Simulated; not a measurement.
Charge is removed step by step from the 6d (averaged over the sub-levels emptied) level of Mt, starting from [Rn] 5f14 6d7 7s2. Method: Dirac Kohn-Sham, LDA (Slater exchange, Perdew-Wang correlation), spin-unpolarised, spherical densities, finite nucleus; open shells are shared between the two j in proportion to 2j + 1; Fermi nuclear charge, rms radius 6.02 fm (estimated from 0.836 A^(1/3) + 0.57 fm); computed with a radial shooting solver on a logarithmic mesh with Libxc functionals.

removed (e)	E - E(0) (eV)	eigenvalue (eV)	E minus straight line (eV)
0	0.000	-6.237	0.000
0.125	0.847	-7.322	-0.501
0.25	1.832	-8.433	-0.864
0.375	2.956	-9.568	-1.088
0.5	4.225	-10.726	-1.167
0.625	5.639	-11.905	-1.101
0.75	7.202	-13.106	-0.886
0.875	8.916	-14.326	-0.520
1	10.784	-15.565	0.000

Removing the whole electron costs 10.784 eV by Delta-SCF, against 6.237 eV from minus the eigenvalue at the starting occupation. Slater's transition state (half an electron removed) gives 10.726 eV. Integrating minus the eigenvalue over the occupation (Janak's theorem) gives 10.784 eV. The mean slope of the eigenvalue, de/dn, is 9.33 eV per electron.

Cost: 9 timed runs behind this needed 0.21 to 0.22 s of wall time each (median 0.22 s), on one thread (processor not recorded).
